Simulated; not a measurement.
Reactions of C$_{2}$H$_{7}$BN$_{2}$Si, SMILES `C=N[SiH2]N1BC1`.

Computed with an electronic-structure code on PBE0-D4/def2-TZVP structures; ΔE is electronic, products minus reactants. CCSD(T)/CBS is the MP2 limit (def2-TZVPP, def2-QZVPP) plus CCSD(T) − MP2 in def2-TZVPP, frozen cores. DFT in def2-TZVPP. def2 core potentials past Kr. For Ga, Ge, Te outer-core shells are correlated without core-valence functions, which leaves a few kJ/mol of doubt a bond. Scalar relativity is left out up to krypton. One conformer a species, not always the lowest.

```csv
reaction,ωB97X-V (kJ/mol),PBE-D4 (kJ/mol)
`C=N[SiH2]N1BC1` + `CC[SiH2]O` → `C=N[SiH2][SiH2]O` + `CCN1BC1`,124,103
`C=N[SiH2]N1BC1` + `C[CH2][GeH3]` → `C=N[SiH2][GeH3]` + `CCN1BC1`,88,70
`C=N[SiH2]N1BC1` + `C[SiH2]Cl` → `[SiH3]N1BC1` + `C=N[SiH](C)Cl`,-10,-12
`C=N[SiH2]N1BC1` + `CCS` → `C=N[SiH2]S` + `CCN1BC1`,13,4
`C=N[SiH2]N1BC1` + `[NH2][GaH2]` → `C=N[SiH2]N` + `[GaH2][N]1BC1`,9,11
`C=N[SiH2]N1BC1` + `[SiH3][TeH]` → `C=N[SiH2][TeH]` + `[SiH3]N1BC1`,0,-4
```

Task: Give the CCSD(T)/CBS values in the same order. (An estimate is asked.)

Result: The calculation gave: 131, 95, -10, 17, 12, -1 kJ/mol.

Largest T1 diagnostic: 0.014, for `[NH2][GaH2]`.

Wall times of runs on species here (6 to 13 atoms): PBE-D4/def2-TZVPP single point (16 runs), 0.4 to 3.7 s each; PBE0-D4/def2-TZVP vibrational analysis (11 runs), 11 s to 3.1 min each. They ran on 2 to 4 threads of various AMD EPYC, Arm Neoverse and Intel Xeon processors (where recorded). Some hosts were shared with other jobs. The program was a development build.
